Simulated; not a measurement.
A structure relaxed at PBE-D4/def2-SVP, charge 0, singlet:

```csv
atom,x (Å),y (Å),z (Å)
Cu1,-0.210,0.197,0.071
C2,1.047,-1.461,0.252
C3,1.293,-0.819,-0.944
H4,1.655,-1.258,1.150
H5,0.365,-2.327,0.311
H6,0.819,-1.152,-1.883
H7,2.109,-0.083,-1.044
C8,-1.554,1.518,0.452
H9,-2.395,1.485,-0.274
H10,-1.141,2.550,0.444
H11,-1.988,1.350,1.463
```

**Question.** Give its formula, name or SMILES.

**Answer.** Cu(C2H4)Me (C₃H₇Cu).

**Question.** Summarise the bond lengths by kind (pairs closer than 1.2 times the sum of covalent radii, bridged metal pairs left out).

**Answer.** 3 × C–Cu 1.92 to 2.09 Å; 1 × C–C 1.38 Å; 7 × C–H 1.10 to 1.11 Å. The metal has 3 neighbours: C 2.09 Å, C 2.08 Å, C 1.92 Å.

Run time: the PBE-D4/def2-SVP relaxation behind this (11 atoms in its input) took 13 s (wall time) on 4 threads of Arm Neoverse V1. The host was shared with other jobs. The program was a development build.
